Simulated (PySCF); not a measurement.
[Au(CN)2]− at several levels of theory

Computed with PySCF 2.14.0 (density fitting, no spin-orbit coupling) at the geometry relaxed with r2SCAN:

```xyz
5
[Au(CN)2]− (singlet)
Au    0.0000    0.0000    0.0000
C     0.0000    0.0000    1.9963
N     0.0000    0.0000    3.1688
C     0.0000    0.0000   -1.9963
N     0.0000    0.0000   -3.1688
```

```
 level                                              basis    state  HOMO (eV)  gap (eV)  charge on Au1 (e)  dipole about the centre of mass (D)  largest force component (eV/Å)
r2SCAN     Au def2-SVP with ECP60, C def2-SVP, N def2-SVP  singlet      -2.81      5.93              -0.14                                 0.00                            0.01
r2SCAN  Au def2-TZVP with ECP60, C def2-TZVP, N def2-TZVP  singlet      -3.00      5.78               0.06                                 0.00                            0.94
r2SCAN          Au x2c-SVPall, C x2c-SVPall, N x2c-SVPall  singlet      -2.84      5.99               0.04                                 0.00                            0.16
```

Charges are Mulliken's, which hang on the basis. The relaxation used the grid (50, 194), these runs (75, 302) or, all-electron (x2c bases, spin-free X2C Hamiltonian), (99, 590).

**Question.** Order these levels, in the first row's basis, by the HOMO–LUMO gap they give here, smallest first.
A. B3LYP
B. TPSSh
C. CAM-B3LYP
D. BLYP

**Answer.** D (5.28 eV), B (6.31 eV), A (6.86 eV), C (9.41 eV).

**Question.** And their other results?

**Answer.** 
```
    level    state  HOMO (eV)  gap (eV)  charge on Au1 (e)  dipole about the centre of mass (D)  largest force component (eV/Å)
    B3LYP  singlet      -3.47      6.86              -0.19                                 0.00                            0.90
    TPSSh  singlet      -2.98      6.31              -0.16                                 0.00                            0.20
CAM-B3LYP  singlet      -5.01      9.41              -0.16                                 0.00                            1.58
     BLYP  singlet      -2.25      5.28              -0.28                                 0.00                            0.93
```

In the first row's basis the gap widens with exact exchange: 5.3 to 5.9 eV for BLYP, r2SCAN (none); 6.3 to 6.9 eV for TPSSh, B3LYP (a fixed share); 9.4 eV for CAM-B3LYP (rising or full at long range).

No frequency check is given that shows the relaxed geometry to be a minimum.

Run times: 7 timed runs behind this (inputs of 5 atoms) took 2.8 to 26 s of wall time each (median 4 s), on 2 threads of Arm Neoverse V1. The hosts were shared with other jobs, which can slow a run.
